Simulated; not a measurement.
Problem. Charge is removed step by step from the 5p3/2 level of neutral antimony, starting from [Kr] 4d10 5s2 5p(1/2: 2, 3/2: 1). Code: a radial shooting solver on a logarithmic mesh with Libxc functionals. Model: Dirac Kohn-Sham, PBE, spin-unpolarised, spherical densities, finite nucleus; Fermi nuclear charge, rms radius 4.6802 fm. At the starting occupation the eigenvalue is -4.516 eV. Estimate the energy to remove one whole electron from this level, the eigenvalue at the end, and how far E(n) bends from a straight line.

Solution. Delta-SCF 7.960 eV; final eigenvalue -11.586 eV; the deviation from the straight line is -0.885 eV at 0.5 electron removed, the largest on the grid computed. Slater's transition state (half an electron removed) gives 7.915 eV. Integrating minus the eigenvalue over the occupation (Janak's theorem) gives 7.960 eV. The mean slope of the eigenvalue, de/dn, is 7.07 eV per electron. Ionisation energy of Sb in the NIST Atomic Spectra Database: 8.608 eV (measured).

Beside tabulated values, note that spin-unpolarised runs miss the spin-polarisation part of the exchange energy of open shells.

Time and hardware: 9 timed runs behind this needed 0.16 to 0.17 s of wall time each (median 0.17 s), on one thread (processor not recorded).
